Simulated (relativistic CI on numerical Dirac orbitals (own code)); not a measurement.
# Cm⁹⁵⁺: computed level list

Computed by Dirac equation for one electron, model QED (radiative potential, 1s self-energy scaled to tabulated hydrogen-like ionisation energies) (own radial code, finite nucleus).

Configurations in the expansion: 1s, 2s, 2p, 3s, 3p, 3d, 4s, 4p, 4d, 4f, 5s, 5p, 5d, 5f, 5g, 6s, 6p, 6d. Levels of other configurations are missing.

The lowest level is 1s ²S1/2, with 100 % of that term; Hund's rules for 1s give ²S with J = 1/2, in agreement.

| No. | Configuration | Term | J | E (eV) | % | Landé g | Lifetime (s) |
| --- | --- | --- | --- | --- | --- | --- | --- |
| 1 | 1s | ²S | 1/2 | 0 | 100 | 1.623 |  |
| 2 | 2p | ²P° | 1/2 | 107766 | 100 | 0.567 | 1.78e-17 |
| 3 | 2s | ²S | 1/2 | 107863 | 100 | 1.903 |  |
| 4 | 2p | ²P° | 3/2 | 113384 | 100 | 1.267 | 2.16e-17 |
| 5 | 3p | ²P° | 1/2 | 129528 | 100 | 0.624 | 6.65e-17 |
| 6 | 3s | ²S | 1/2 | 129556 | 100 | 1.960 | 6.97e-16 |
| 7 | 3d | ²D | 3/2 | 131200 | 100 | 0.769 | 1.44e-16 |
| 8 | 3p | ²P° | 3/2 | 131204 | 100 | 1.304 | 6.77e-17 |
| 9 | 3d | ²D | 5/2 | 131616 | 100 | 1.172 | 1.74e-16 |
| 10 | 4p | ²P° | 1/2 | 136889 | 100 | 0.643 | 1.63e-16 |
| 11 | 4s | ²S | 1/2 | 136901 | 100 | 1.979 | 1.11e-15 |
| 12 | 4d | ²D | 3/2 | 137585 | 100 | 0.783 | 3.24e-16 |
| 13 | 4p | ²P° | 3/2 | 137586 | 100 | 1.317 | 1.56e-16 |
| 14 | 4f | ²F° | 5/2 | 137762 | 100 | 0.841 | 7.75e-16 |
| 15 | 4d | ²D | 5/2 | 137762 | 100 | 1.184 | 3.96e-16 |
| 16 | 4f | ²F° | 7/2 | 137845 | 100 | 1.127 | 8.25e-16 |
| 17 | 5p | ²P° | 1/2 | 140193 | 100 | 0.651 | 3.25e-16 |
| 18 | 5s | ²S | 1/2 | 140198 | 100 | 1.988 | 1.85e-15 |
| 19 | 5d | ²D | 3/2 | 140544 | 100 | 0.789 | 6.14e-16 |
| 20 | 5p | ²P° | 3/2 | 140544 | 100 | 1.323 | 3.00e-16 |
| 21 | 5f | ²F° | 5/2 | 140634 | 100 | 0.847 | 1.47e-15 |
| 22 | 5d | ²D | 5/2 | 140635 | 100 | 1.190 | 7.53e-16 |
| 23 | 5g | ²G | 7/2 | 140677 | 100 | 0.879 | 2.63e-15 |
| 24 | 5f | ²F° | 7/2 | 140677 | 100 | 1.133 | 1.57e-15 |
| 25 | 5g | ²G | 9/2 | 140703 | 100 | 1.101 | 2.70e-15 |
| 26 | 6p | ²P° | 1/2 | 141946 | 100 | 0.656 | 5.68e-16 |
| 27 | 6s | ²S | 1/2 | 141949 | 100 | 1.992 | 2.93e-15 |
| 28 | 6d | ²D | 3/2 | 142146 | 100 | 0.792 | 1.04e-15 |
| 29 | 6p | ²P° | 3/2 | 142147 | 100 | 1.327 | 5.14e-16 |
| 30 | 6d | ²D | 5/2 | 142199 | 100 | 1.193 | 1.28e-15 |

Energies count from the lowest computed level; ° marks odd parity; lifetimes are radiative, by E1, M1, E2, M2 decay to levels of this space only; some are left blank where a channel outside the calculation adds to the decay or the decay crosses a small, uncertain gap.

Time and hardware: a run of the calculation behind this took 0.86 s (wall time) on one thread (processor not recorded).
